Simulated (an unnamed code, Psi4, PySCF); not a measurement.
C5H14NSi (SMILES [CH2]N(C)[Si](C)(C)C), doublet, at a GFN2-xTB geometry. Base run: CCSD(T)/STO-3G run with PySCF.

Here is a job for PySCF.
```python
from pyscf import gto, scf, cc

mol = gto.Mole()
mol.atom = '''
    C     1.926319   -0.484117    1.035644
    N     1.170869    0.074577    0.028461
    C     1.924257    0.476404   -1.135008
    Si   -0.576743   -0.015908    0.033241
    C    -1.250230    1.216673   -1.252876
    C    -1.186991    0.459722    1.775564
    C    -1.205305   -1.775641   -0.386387
    H     1.429950   -0.749988    1.944652
    H     2.984350   -0.309867    1.034691
    H     2.747855    1.130786   -0.838895
    H     1.283566    1.010938   -1.829038
    H     2.349555   -0.391901   -1.647779
    H    -0.818400    2.205887   -1.138130
    H    -1.068901    0.885944   -2.270562
    H    -2.324341    1.316771   -1.136714
    H    -0.986022   -0.327449    2.494708
    H    -2.259074    0.628916    1.774923
    H    -0.709847    1.365349    2.137048
    H    -0.948864   -2.062525   -1.402616
    H    -0.765578   -2.512255    0.279892
    H    -2.284223   -1.848183   -0.288406
'''
mol.basis = 'sto-3g'
mol.charge = 0
mol.spin = 1
mol.verbose = 3
mol.build()

mf = scf.UHF(mol)
mf.kernel()

mycc = cc.CCSD(mf)
mycc.kernel()
et = mycc.ccsd_t()
print('E(CCSD(T)) = %.10f' % (mycc.e_tot + et))
```

The same geometry, method and basis name were run in the unnamed code and Psi4 and PySCF, at each program's defaults and at the settings that a row names. The base is PySCF at its defaults. Differences at the defaults can come from grids, fitting, cores and function types together.

| code and settings | ΔE vs base (mEh) | basis functions | E (Eh) | SCF cycles |
|---|---|---|---|---|
| PySCF, defaults (exact integrals, spherical functions, all electrons correlated) | 0.000 | 53 | -534.99859 | 12 |
| Psi4, defaults (exact integrals, spherical functions, all electrons correlated) | 0.000 | 53 | -534.99859 | 14 |
| unnamed code, defaults (factorised integrals, spherical functions, frozen core) | 5.970 | 53 | -534.99262 | - |
| PySCF, frozen core | 5.926 | 53 | -534.99267 | 12 |
| Psi4, exact integrals, spherical functions, frozen core | 5.926 | 53 | -534.99267 | 14 |
| unnamed code, high accuracy, frozen core | 5.926 | 53 | -534.99267 | - |

Open shells are given as the SCF converged; they aren't shown to be the lowest states, and a large step between rows can be another state.
